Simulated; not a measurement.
Reactions of CH3NSn, SMILES `N#[C][SnH3]`.

Program: an electronic-structure code. Geometries: PBE0-D4/def2-TZVP. ΔE: electronic, gas phase. CCSD(T)/CBS is the MP2 limit (def2-TZVPP, def2-QZVPP) plus CCSD(T) − MP2 in def2-TZVPP, frozen cores. This one scheme is used for every species, atoms too. DFT in def2-TZVPP. B3LYP here is the variant with VWN-RPA as its local correlation; programs differ in this. No spin–orbit coupling; open shells (•) take unrestricted orbitals. Elements past krypton have def2 core potentials. Bonds to Sn are less sure, by a few kJ/mol each and by 10 to 20 or more in all where they break to atoms, as the def2 sets lack core-valence functions. One conformer a species, not always the lowest.

```json
{"reaction": "`N#[C][SnH3]` + `Cl[SiH](Cl)Cl` → `Cl[Si](Cl)(Cl)[SnH3]` + `C#N`", "HF/CBS(def2) (eV)": "0.29", "CCSD/CBS(def2) (eV)": "0.04", "B3LYP-D4 (eV)": "-0.03", "ωB97X-V (eV)": "0.07"}
{"reaction": "`N#[C][SnH3]` + `OCS` → `SC[O][SnH3]` + `C#N`", "HF/CBS(def2) (eV)": "0.07", "CCSD/CBS(def2) (eV)": "-0.07", "B3LYP-D4 (eV)": "-0.13", "ωB97X-V (eV)": "-0.06"}
{"reaction": "`N#[C][SnH3]` + CH₃SH → `CSC#N` + `[SnH4]`", "HF/CBS(def2) (eV)": "0.69", "CCSD/CBS(def2) (eV)": "0.63", "B3LYP-D4 (eV)": "0.43", "ωB97X-V (eV)": "0.52"}
{"reaction": "`N#[C][SnH3]` + `FC[SiH2]F` → `F[SiH2][CH](F)[SnH3]` + `C#N`", "HF/CBS(def2) (eV)": "0.81", "CCSD/CBS(def2) (eV)": "0.56", "B3LYP-D4 (eV)": "0.54", "ωB97X-V (eV)": "0.59"}
{"reaction": "`N#[C][SnH3]` + `FC(F)(F)B(Cl)Cl` → `F[C](F)(F)[SnH3]` + `N#CB(Cl)Cl`", "HF/CBS(def2) (eV)": "0.30", "CCSD/CBS(def2) (eV)": "0.19", "B3LYP-D4 (eV)": "0.07", "ωB97X-V (eV)": "0.18"}
{"reaction": "`N#[C][SnH3]` + `Cc1ccc(N(C)C)cc1` → `[CH3][SnH3]` + `CN(C)c1ccc(C#N)cc1`", "HF/CBS(def2) (eV)": "0.06", "CCSD/CBS(def2) (eV)": "0.03", "B3LYP-D4 (eV)": "-0.10", "ωB97X-V (eV)": "0.00"}
{"reaction": "`N#[C][SnH3]` + `[SiH3]N[SiH2]Cl` → `[SiH3][NH][SnH3]` + `N#C[SiH2]Cl`", "HF/CBS(def2) (eV)": "0.74", "CCSD/CBS(def2) (eV)": "0.68", "B3LYP-D4 (eV)": "0.68", "ωB97X-V (eV)": "0.70"}
{"reaction": "`N#[C][SnH3]` + `CCN` → `CC[NH][SnH3]` + `C#N`", "HF/CBS(def2) (eV)": "0.54", "CCSD/CBS(def2) (eV)": "0.40", "B3LYP-D4 (eV)": "0.40", "ωB97X-V (eV)": "0.44"}
{"reaction": "`N#[C][SnH3]` + H• → `N#[C][SnH2]`• + H₂", "HF/CBS(def2) (eV)": "-1.02", "CCSD/CBS(def2) (eV)": "-1.24", "B3LYP-D4 (eV)": "-1.39", "ωB97X-V (eV)": "-1.16"}
{"reaction": "`N#[C][SnH3]` + `C[SiH2]N` → `C[SiH2][NH][SnH3]` + `C#N`", "HF/CBS(def2) (eV)": "0.36", "CCSD/CBS(def2) (eV)": "0.22", "B3LYP-D4 (eV)": "0.24", "ωB97X-V (eV)": "0.27"}
```

(1) Give the CCSD(T)/CBS values in the same order. (Best estimate.)

Largest T1 diagnostic: 0.018, for `N#[C][SnH2]`•.

Answers

(1) The calculation gave: 0.02, -0.10, 0.60, 0.54, 0.17, 0.01, 0.66, 0.38, -1.23, 0.21 eV.

Wall times of runs on species here (2 to 23 atoms): PBE0-D4/def2-TZVPP single point (26 runs), 0.05 to 18 s each on 2 to 4 threads, plus one NVIDIA H100 GPU for 2 of the runs; B3LYP-D4/def2-TZVPP single point (26 runs), 0.1 to 18 s each on 2 to 4 threads, plus one NVIDIA H100 GPU for 2 of the runs; wB97X-V/def2-TZVPP single point (26 runs), 0.15 to 21 s each on 2 to 4 threads, plus one NVIDIA H100 GPU for 2 of the runs; MP2/def2-QZVPP single point (20 runs), 2.8 to 44 s each on 2 to 4 threads, plus one NVIDIA H100 GPU for 3 of the runs; CCSD(T)/def2-TZVPP single point (26 runs), 0.1 s to 5.8 min each on 2 to 4 threads, plus one NVIDIA H100 GPU for 4 of the runs; PBE0-D4/def2-TZVP vibrational analysis (21 runs), 0.15 s to 6.9 min each on 2 to 4 threads. They ran on various AMD EPYC, Arm Neoverse and Intel Xeon processors (where recorded). Some hosts and some GPUs were shared, and the program was a development build.
